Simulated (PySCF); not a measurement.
PySCF job for Al(Me)2(OH) anion (C2H7AlO), SMILES [CH3][Al]([CH3])[OH] (connectivity only; charge and spin as stated), charge -1, multiplicity 2, PBE0/def2-SVPD. Geometry: r2SCAN-D4/def2-SVPD. The spin state was assumed, not searched. The isomer is the one that the SMILES or the coordinates give; other isomers of the formula were not compared. The values are those of a single conformer. The highest occupied orbital lies above zero (+0.035 hartree), so the extra electron may be unbound at this level and held only by the finite basis; the polarizability, multipoles and populations can change with more diffuse functions.

```python
import numpy as np
from pyscf import gto, scf, dft, lo
from pyscf.data import radii
from pyscf.prop.polarizability import uks as pol

mol = gto.M(
    atom='''
    Al    0.29275279   -0.22561236   -0.27111884
    C    -1.49228322   -1.13778751   -0.12091209
    H    -1.42141516   -2.20090080    0.16844273
    H    -2.08680468   -1.09127831   -1.05147600
    H    -2.08808221   -0.63193914    0.66755891
    C     0.05439560    1.70041865   -0.83259312
    H     0.99873298    2.27232708   -0.87503037
    H    -0.60171630    2.21781750   -0.10064538
    H    -0.42579732    1.80285126   -1.82354682
    O     1.05909412   -0.34466545    1.35723314
    H     1.97386927   -0.05437998    1.40240790
    ''',
    basis='def2-SVPD',
    charge=-1,
    spin=1,
    max_memory=1600,
    verbose=4,
)
mf = dft.UKS(mol, xc='pbe0').density_fit(auxbasis='def2-universal-jkfit')
mf.grids.level = 3
mf.conv_tol = 1e-10
mf.max_cycle = 100
mf.kernel()
fine, coarse = mf.grids, dft.Grids(mol).set(level=1).build(with_non0tab=True)
for _ in range(3):  # follow internal instabilities
    mf.grids = coarse
    mo, _, stable, _ = mf.stability(return_status=True, nroots=4)
    mf.grids = fine
    if stable:
        break
    mf.kernel(mf.make_rdm1(mo, mf.mo_occ))
mf.analyze()

# [left out here: the lines that compute and print the populations, bond orders and multipoles]
```

Output:

```
[...]
spin_pop of  5 C 3py       0.00033
spin_pop of  5 C 3pz       0.00016
spin_pop of  5 C 3dxy      0.00001
spin_pop of  5 C 3dyz     -0.00000
spin_pop of  5 C 3dz^2     0.00014
spin_pop of  5 C 3dxz      0.00009
spin_pop of  5 C 3dx2-y2    0.00001
spin_pop of  5 C 4dxy      0.00001
spin_pop of  5 C 4dyz     -0.00002
spin_pop of  5 C 4dz^2     0.00053
spin_pop of  5 C 4dxz      0.00024
spin_pop of  5 C 4dx2-y2    0.00013
spin_pop of  6 H 1s       -0.00140
spin_pop of  6 H 2s        0.00057
spin_pop of  6 H 2px       0.00003
spin_pop of  6 H 2py      -0.00005
spin_pop of  6 H 2pz      -0.00000
spin_pop of  6 H 3px       0.00024
spin_pop of  6 H 3py       0.00003
spin_pop of  6 H 3pz       0.00001
spin_pop of  7 H 1s        0.02132
spin_pop of  7 H 2s        0.00299
spin_pop of  7 H 2px       0.00000
spin_pop of  7 H 2py       0.00002
spin_pop of  7 H 2pz       0.00005
spin_pop of  7 H 3px       0.00005
spin_pop of  7 H 3py       0.00002
spin_pop of  7 H 3pz       0.00038
spin_pop of  8 H 1s        0.00003
spin_pop of  8 H 2s        0.00048
spin_pop of  8 H 2px       0.00001
spin_pop of  8 H 2py      -0.00007
spin_pop of  8 H 2pz       0.00004
spin_pop of  8 H 3px       0.00006
spin_pop of  8 H 3py      -0.00001
spin_pop of  8 H 3pz       0.00020
spin_pop of  9 O 1s        0.00000
spin_pop of  9 O 2s        0.00252
spin_pop of  9 O 3s        0.00060
spin_pop of  9 O 4s        0.00497
spin_pop of  9 O 2px       0.00953
spin_pop of  9 O 2py       0.00361
spin_pop of  9 O 2pz       0.02324
spin_pop of  9 O 3px       0.00039
spin_pop of  9 O 3py       0.00035
spin_pop of  9 O 3pz       0.00075
spin_pop of  9 O 4px       0.00053
spin_pop of  9 O 4py       0.00001
spin_pop of  9 O 4pz       0.00067
spin_pop of  9 O 3dxy      0.00013
spin_pop of  9 O 3dyz      0.00000
spin_pop of  9 O 3dz^2     0.00021
spin_pop of  9 O 3dxz     -0.00001
spin_pop of  9 O 3dx2-y2    0.00004
spin_pop of  9 O 4dxy      0.00032
spin_pop of  9 O 4dyz     -0.00000
spin_pop of  9 O 4dz^2     0.00117
spin_pop of  9 O 4dxz      0.00014
spin_pop of  9 O 4dx2-y2    0.00010
spin_pop of  10 H 1s        0.00186
spin_pop of  10 H 2s        0.00103
spin_pop of  10 H 2px      -0.00004
spin_pop of  10 H 2py       0.00017
spin_pop of  10 H 2pz       0.00003
spin_pop of  10 H 3px       0.00004
spin_pop of  10 H 3py       0.00031
spin_pop of  10 H 3pz       0.00016
 ** Mulliken Spin Density (per atom)  **
spin density of  0 Al =      0.82397
spin density of  1 C =      0.03028
spin density of  2 H =     -0.00078
spin density of  3 H =      0.00078
spin density of  4 H =      0.02322
spin density of  5 C =      0.04472
spin density of  6 H =     -0.00058
spin density of  7 H =      0.02482
spin density of  8 H =      0.00073
spin density of  9 O =      0.04927
spin density of  10 H =      0.00357
 ** Mulliken pop alpha/beta on meta-lowdin orthogonal AOs **
 ** Mulliken pop       alpha | beta **
pop of  0 Al 1s        0.99999 | 0.99999
pop of  0 Al 2s        0.99990 | 0.99977
pop of  0 Al 3s        0.58933 | 0.37386
pop of  0 Al 4s        0.02785 | 0.00155
pop of  0 Al 5s        0.05843 | 0.00021
pop of  0 Al 2px       0.99991 | 0.99991
pop of  0 Al 2py       0.99991 | 0.99991
pop of  0 Al 2pz       0.99991 | 0.99991
pop of  0 Al 3px       0.36893 | 0.16478
pop of  0 Al 3py       0.31728 | 0.21850
pop of  0 Al 3pz       0.30608 | 0.13215
pop of  0 Al 4px       0.00774 | 0.00215
pop of  0 Al 4py       0.00433 | 0.00238
pop of  0 Al 4pz       0.00736 | 0.00200
pop of  0 Al 3dxy      0.00404 | 0.00208
pop of  0 Al 3dyz      0.00918 | 0.00331
pop of  0 Al 3dz^2     0.00481 | 0.00334
pop of  0 Al 3dxz      0.00918 | 0.00219
pop of  0 Al 3dx2-y2    0.00261 | 0.00257
pop of  0 Al 4dxy      0.00217 | 0.00016
pop of  0 Al 4dyz      0.00628 | 0.00027
pop of  0 Al 4dz^2     0.00135 | 0.00039
pop of  0 Al 4dxz      0.00843 | 0.00037
pop of  0 Al 4dx2-y2    0.00105 | 0.00032
pop of  1 C 1s        0.99994 | 0.99994
pop of  1 C 2s        0.55160 | 0.54061
pop of  1 C 3s        0.00124 | 0.00089
pop of  1 C 4s        0.00838 | 0.00281
pop of  1 C 2px       0.65118 | 0.64219
pop of  1 C 2py       0.56792 | 0.56540
pop of  1 C 2pz       0.53983 | 0.53962
pop of  1 C 3px       0.00152 | 0.00137
pop of  1 C 3py       0.00097 | 0.00089
pop of  1 C 3pz       0.00101 | 0.00077
pop of  1 C 3dxy      0.00004 | 0.00004
pop of  1 C 3dyz      0.00031 | 0.00010
pop of  1 C 3dz^2     0.00011 | 0.00009
pop of  1 C 3dxz      0.00024 | 0.00024
pop of  1 C 3dx2-y2    0.00012 | 0.00011
pop of  1 C 4dxy      0.00022 | 0.00022
pop of  1 C 4dyz      0.00075 | 0.00022
pop of  1 C 4dz^2     0.00045 | 0.00027
pop of  1 C 4dxz      0.00050 | 0.00050
pop of  1 C 4dx2-y2    0.00067 | 0.00044
pop of  2 H 1s        0.45466 | 0.45589
pop of  2 H 2s        0.00247 | 0.00206
pop of  2 H 2px       0.00041 | 0.00049
pop of  2 H 2py       0.00041 | 0.00039
pop of  2 H 2pz       0.00009 | 0.00010
pop of  2 H 3px       0.00018 | 0.00018
pop of  2 H 3py       0.00029 | 0.00021
pop of  2 H 3pz       0.00010 | 0.00008
pop of  3 H 1s        0.45783 | 0.45766
pop of  3 H 2s        0.00242 | 0.00195
pop of  3 H 2px       0.00045 | 0.00050
pop of  3 H 2py       0.00014 | 0.00014
pop of  3 H 2pz       0.00032 | 0.00031
pop of  3 H 3px       0.00026 | 0.00025
pop of  3 H 3py       0.00010 | 0.00009
pop of  3 H 3pz       0.00025 | 0.00010
pop of  4 H 1s        0.46994 | 0.45002
pop of  4 H 2s        0.00475 | 0.00194
pop of  4 H 2px       0.00052 | 0.00053
pop of  4 H 2py       0.00026 | 0.00023
pop of  4 H 2pz       0.00025 | 0.00023
pop of  4 H 3px       0.00035 | 0.00030
pop of  4 H 3py       0.00031 | 0.00009
pop of  4 H 3pz       0.00029 | 0.00011
pop of  5 C 1s        0.99994 | 0.99994
pop of  5 C 2s        0.55832 | 0.54167
pop of  5 C 3s        0.00133 | 0.00088
pop of  5 C 4s        0.01114 | 0.00284
pop of  5 C 2px       0.54252 | 0.54123
pop of  5 C 2py       0.67012 | 0.65456
pop of  5 C 2pz       0.54736 | 0.54675
pop of  5 C 3px       0.00096 | 0.00074
pop of  5 C 3py       0.00205 | 0.00172
pop of  5 C 3pz       0.00091 | 0.00075
pop of  5 C 3dxy      0.00017 | 0.00016
pop of  5 C 3dyz      0.00012 | 0.00012
pop of  5 C 3dz^2     0.00030 | 0.00016
pop of  5 C 3dxz      0.00027 | 0.00019
pop of  5 C 3dx2-y2    0.00002 | 0.00002
pop of  5 C 4dxy      0.00042 | 0.00040
pop of  5 C 4dyz      0.00026 | 0.00028
pop of  5 C 4dz^2     0.00089 | 0.00036
pop of  5 C 4dxz      0.00057 | 0.00033
pop of  5 C 4dx2-y2    0.00042 | 0.00028
pop of  6 H 1s        0.45698 | 0.45838
pop of  6 H 2s        0.00258 | 0.00201
pop of  6 H 2px       0.00037 | 0.00034
pop of  6 H 2py       0.00055 | 0.00060
pop of  6 H 2pz       0.00008 | 0.00009
pop of  6 H 3px       0.00038 | 0.00014
pop of  6 H 3py       0.00032 | 0.00029
pop of  6 H 3pz       0.00005 | 0.00004
pop of  7 H 1s        0.47204 | 0.45072
pop of  7 H 2s        0.00491 | 0.00192
pop of  7 H 2px       0.00018 | 0.00017
pop of  7 H 2py       0.00059 | 0.00057
pop of  7 H 2pz       0.00030 | 0.00025
pop of  7 H 3px       0.00018 | 0.00013
pop of  7 H 3py       0.00033 | 0.00031
pop of  7 H 3pz       0.00045 | 0.00007
pop of  8 H 1s        0.45703 | 0.45700
pop of  8 H 2s        0.00238 | 0.00190
pop of  8 H 2px       0.00014 | 0.00013
pop of  8 H 2py       0.00050 | 0.00057
pop of  8 H 2pz       0.00035 | 0.00031
pop of  8 H 3px       0.00015 | 0.00010
pop of  8 H 3py       0.00026 | 0.00027
pop of  8 H 3pz       0.00039 | 0.00019
pop of  9 O 1s        0.99997 | 0.99997
pop of  9 O 2s        0.82711 | 0.82458
pop of  9 O 3s        0.00257 | 0.00197
pop of  9 O 4s        0.00667 | 0.00171
pop of  9 O 2px       0.74203 | 0.73251
pop of  9 O 2py       0.93006 | 0.92645
pop of  9 O 2pz       0.91523 | 0.89199
pop of  9 O 3px       0.00219 | 0.00180
pop of  9 O 3py       0.00487 | 0.00452
pop of  9 O 3pz       0.00443 | 0.00369
pop of  9 O 4px       0.00063 | 0.00010
pop of  9 O 4py       0.00030 | 0.00029
pop of  9 O 4pz       0.00123 | 0.00056
pop of  9 O 3dxy      0.00077 | 0.00063
pop of  9 O 3dyz      0.00044 | 0.00044
pop of  9 O 3dz^2     0.00099 | 0.00078
pop of  9 O 3dxz      0.00065 | 0.00066
pop of  9 O 3dx2-y2    0.00069 | 0.00065
pop of  9 O 4dxy      0.00055 | 0.00024
pop of  9 O 4dyz      0.00010 | 0.00010
pop of  9 O 4dz^2     0.00156 | 0.00039
pop of  9 O 4dxz      0.00039 | 0.00025
pop of  9 O 4dx2-y2    0.00043 | 0.00032
pop of  10 H 1s        0.34222 | 0.34036
pop of  10 H 2s        0.00618 | 0.00516
pop of  10 H 2px       0.00107 | 0.00112
pop of  10 H 2py       0.00307 | 0.00290
pop of  10 H 2pz       0.00214 | 0.00211
pop of  10 H 3px       0.00042 | 0.00037
pop of  10 H 3py       0.00084 | 0.00053
pop of  10 H 3pz       0.00046 | 0.00030
In total            21.00000 | 20.00000
 [note: PySCF takes these on meta-Lowdin orbitals]
 ** Mulliken atomic charges   ( Nelec_alpha | Nelec_beta ) **
charge of  0Al =      0.35182  (     6.73608      5.91210 )
charge of  1C =     -0.62373  (     3.32700      3.29672 )
charge of  2H =      0.08199  (     0.45861      0.45939 )
charge of  3H =      0.07723  (     0.46178      0.46100 )
charge of  4H =      0.06988  (     0.47667      0.45345 )
charge of  5C =     -0.63147  (     3.33809      3.29337 )
charge of  6H =      0.07681  (     0.46131      0.46188 )
charge of  7H =      0.06688  (     0.47897      0.45415 )
charge of  8H =      0.07831  (     0.46121      0.46048 )
charge of  9O =     -0.83847  (     4.44387      4.39460 )
charge of  10H =      0.29074  (     0.35641      0.35285 )

WARN: System has nonzero charge -1; the dipole moment is origin-dependent.
Location of origin: [0. 0. 0.]

Dipole moment(X, Y, Z, Debye): -1.14081,  1.63739,  1.02083
Mulliken charges [ 0.4849 -0.0961 -0.0964 -0.0646 -0.056  -0.1077 -0.0949 -0.0567 -0.065
 -0.9729  0.1255] spin [ 0.9684 -0.0364 -0.0054 -0.0111  0.0201 -0.0169 -0.0108  0.0229 -0.0149
  0.1019 -0.0177]
lowdin charges [ 0.4357 -0.0423 -0.1278 -0.1296 -0.1179 -0.0494 -0.1345 -0.1218 -0.1322
 -0.405  -0.1751] spin [0.7247 0.0604 0.0037 0.0038 0.0108 0.0725 0.0052 0.0137 0.0049 0.0927
 0.0075]
meta_lowdin charges [ 0.3518 -0.6237  0.082   0.0772  0.0699 -0.6315  0.0768  0.0669  0.0783
 -0.8385  0.2907] spin [ 8.24e-01  3.03e-02 -8.00e-04  8.00e-04  2.32e-02  4.47e-02 -6.00e-04
  2.48e-02  7.00e-04  4.93e-02  3.60e-03]
bond order Al1-C2: Mayer 0.663, Wiberg (Lowdin) 0.791
bond order Al1-H3: Mayer 0.043, Wiberg (Lowdin) 0.138
bond order C2-H3: Mayer 1.090, Wiberg (Lowdin) 1.065
bond order Al1-H4: Mayer 0.039, Wiberg (Lowdin) 0.139
bond order C2-H4: Mayer 1.061, Wiberg (Lowdin) 1.067
bond order H3-H4: Mayer 0.045, Wiberg (Lowdin) 0.191
bond order Al1-H5: Mayer 0.139, Wiberg (Lowdin) 0.141
bond order C2-H5: Mayer 1.018, Wiberg (Lowdin) 1.054
bond order H3-H5: Mayer 0.066, Wiberg (Lowdin) 0.189
bond order H4-H5: Mayer 0.078, Wiberg (Lowdin) 0.189
bond order Al1-C6: Mayer 0.611, Wiberg (Lowdin) 0.796
bond order C2-C6: Mayer 0.073, Wiberg (Lowdin) 0.106
bond order Al1-H7: Mayer 0.017, Wiberg (Lowdin) 0.141
bond order C6-H7: Mayer 1.097, Wiberg (Lowdin) 1.070
bond order Al1-H8: Mayer 0.118, Wiberg (Lowdin) 0.141
bond order C6-H8: Mayer 1.042, Wiberg (Lowdin) 1.059
bond order H7-H8: Mayer 0.066, Wiberg (Lowdin) 0.190
bond order Al1-H9: Mayer 0.036, Wiberg (Lowdin) 0.140
bond order C6-H9: Mayer 1.066, Wiberg (Lowdin) 1.068
bond order H7-H9: Mayer 0.055, Wiberg (Lowdin) 0.194
bond order H8-H9: Mayer 0.081, Wiberg (Lowdin) 0.190
bond order Al1-O10: Mayer 0.678, Wiberg (Lowdin) 1.177
bond order C2-O10: Mayer 0.019, Wiberg (Lowdin) 0.136
bond order C6-O10: Mayer 0.057, Wiberg (Lowdin) 0.128
bond order Al1-H11: Mayer 0.002, Wiberg (Lowdin) 0.146
bond order O10-H11: Mayer 1.014, Wiberg (Lowdin) 1.597
dipole / D [-1.1408  1.6374  1.0208] traceless quadrupole (Buckingham) / D A [[ 3.6613  1.5617  3.4754]
 [ 1.5617 -1.7202  1.4518]
 [ 3.4754  1.4518 -1.941 ]]
ESP charges [-0.8211  0.5695 -0.1917 -0.223  -0.1145  0.6473 -0.2365 -0.1335 -0.2521
 -0.5263  0.2819]
Isotropic polarizability 117.606827532
Polarizability anisotropy 23.178405229
```

Self-consistency was reached.
